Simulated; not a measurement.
The gradient vanishes at this geometry of C3H6O (drawn as CCC=O) (point group Cs).

```xyz
10

C     -0.8195    -0.8126    -0.2521
C      0.4340     0.0258    -0.3769
C      0.6156     1.0306     0.7195
O     -0.1428     1.1901     1.6361
H     -0.8220    -1.3711     0.6850
H     -1.7103    -0.1827    -0.2544
H     -0.8961    -1.5223    -1.0773
H      1.3420    -0.5919    -0.3924
H      0.4639     0.5825    -1.3232
H      1.5351     1.6515     0.6358
```
Charge 0, spin multiplicity 1.

Problem. Minimum or saddle, according to PBE0-D3(BJ)/def2-TZVP, restricted?

Solution. Minimum. Modes (cm⁻¹): 141, 231, 253, 662, 676, 871 (the lowest ones). The finite-difference Hessian keeps the D3 coordination weights fixed.
